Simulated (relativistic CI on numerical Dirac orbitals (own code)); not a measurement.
# Level scheme of Pa3+

Calculated at this level of theory: Dirac-Coulomb-Breit CI, orbitals from a KLI potential per configuration, QED by a radiative potential, valence Slater integrals scaled by 0.85 (own radial code, finite nucleus).

Configurations in the expansion (outside the closed core [Rn]): 5f2.

The lowest level is 5f2 3H_4, with 91 % of that term; Hund's rules for 5f2 give 3H with J = 4, in agreement.

```
No.  Configuration  Term  J  E (cm⁻¹)    %  Lifetime (s)  jj configuration (%)
  1            5f2    3H  4       0.0   91                        5f5/2^2 (95)
  2            5f2    3H  5    4198.5  100      5.62e-01     5f5/2 5f7/2 (100)
  3            5f2    3F  2    4560.0   92                        5f5/2^2 (80)
  4            5f2    1G  4    7388.6   51      1.06e+00      5f5/2 5f7/2 (95)
  5            5f2    3F  3    7532.6  100      1.46e+00     5f5/2 5f7/2 (100)
  6            5f2    3H  6    8101.2   98      7.66e-01          5f7/2^2 (74)
  7            5f2    3F  4   12501.4   57      3.18e-01         5f7/2^2 (100)
  8            5f2    1D  2   16131.6   70      2.63e-01      5f5/2 5f7/2 (64)
  9            5f2    3P  0   18174.2   96      4.38e+00          5f5/2^2 (76)
 10            5f2    1I  6   19430.3   98      3.60e-01      5f5/2 5f7/2 (74)
 11            5f2    3P  1   19719.2  100      1.53e+00     5f5/2 5f7/2 (100)
 12            5f2    3P  2   22592.1   76      2.77e-01          5f7/2^2 (82)
 13            5f2    1S  0   41025.2   96      3.59e-02          5f7/2^2 (76)
```

Energies count from the lowest computed level; lifetimes are radiative, by E1, M1, E2, M2, E3 decay to levels of this space only; some are left blank where a channel outside the calculation adds to the decay or the decay crosses a small, uncertain gap. Filled j subshells are mostly left out of the jj labels.

The mean weight of the leading LS term, summed over parents, in these 13 levels is 87 %, and that of the leading jj configuration (from the same eigenvectors) 86 %.

One configuration and one scale for all Slater integrals: terms of lower spin can come out thousands of cm⁻¹ low, and their order can be wrong.

Landé's interval rule says that E(J) − E(J−1) = AJ with one A. For the ground term the intervals give A = 839.7, 650.4 cm⁻¹ for J = 5, 6; the multiplet is regular.

LS names give the leading component of a level, which can be under half, so a name can repeat, a term be missing and a line seem to break the LS rules.

Time and hardware: the run behind this took 0.26 s of wall time on one thread (processor not recorded).
